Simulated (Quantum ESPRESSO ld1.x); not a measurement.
This ld1.x (Quantum ESPRESSO 7.5) run is given with its output. Can the result be used, and if not, why?

```
 &input
    zed=68.0,
    iswitch=1,
    rel=1,
    dft='SLA-VWN',
    config='[Xe] 4f13 6s1',
    prefix='ld1',
    max_out_wfc=37,
    file_charge='ld1.rho',
 /
```

```
     Program LD1 v.7.5 starts

     Message from routine scf:
     warning: convergence not achieved
     --------------------------- All-electron run ----------------------------

     scalar relativistic calculation

     atomic number is 68.00
     dft =SLA-VWN   lsd =0 sic =0 latt =0  beta=0.20 tr2=1.0E-14
     Exchange-correlation= SLA-VWN
                           (   1   2   0   0   0   0   0)
     mesh =2105 r(mesh) = 100.73490 a.u. xmin = -8.00 dx = 0.00800
     1 Ry =  13.60569312 eV, c = 137.03599908

     n l     nl                  e(Ry)          e(Ha)          e(eV)
     1 0     1S 1( 2.00)     -4212.1165     -2106.0582    -57308.7638
     2 0     2S 1( 2.00)      -706.6307      -353.3153     -9614.2000
     2 1     2P 1( 6.00)      -625.0846      -312.5423     -8504.7095
     3 0     3S 1( 2.00)      -157.2390       -78.6195     -2139.3461
     3 1     3P 1( 6.00)      -132.4360       -66.2180     -1801.8837
     4 0     4S 1( 2.00)       -29.9123       -14.9562      -406.9777
     4 1     4P 1( 6.00)       -21.7599       -10.8800      -296.0589
     3 2     3D 1(10.00)      -101.3392       -50.6696     -1378.7900
     5 0     5S 1( 2.00)        -2.7861        -1.3930       -37.9066
     5 1     5P 1( 6.00)        -1.0118        -0.5059       -13.7659
     4 2     4D 1(10.00)       -10.8440        -5.4220      -147.5405
     4 3     4F 1(13.00)         0.0144         0.0072         0.1957
     6 0     6S 1( 1.00)         0.0132         0.0066         0.1796

     final scf error:  1.3E+03 reached in 201 iterations

     Etot =  -24008.929539 Ry,  -12004.464770 Ha, -326658.127523 eV

     Ekin =   29722.382035 Ry,   14861.191018 Ha,  404393.608855 eV
     Encl =  -61389.630218 Ry,  -30694.815109 Ha, -835248.469683 eV
     Eh   =    8148.861876 Ry,    4074.430938 Ha,  110870.913987 eV
     Exc  =    -490.543232 Ry,    -245.271616 Ha,   -6674.180682 eV
```

Answer. No. The cycle did not converge: no bound state was found for the occupied 4f, 6s in the last potential (the eigenvalue is printed as zero or positive), so the printed total energy is not to be used.

Time and hardware: the calculation behind this lasted 2.6 s of wall time on one thread of Intel Xeon at 2.6 GHz. The host was shared, so the time is rough.
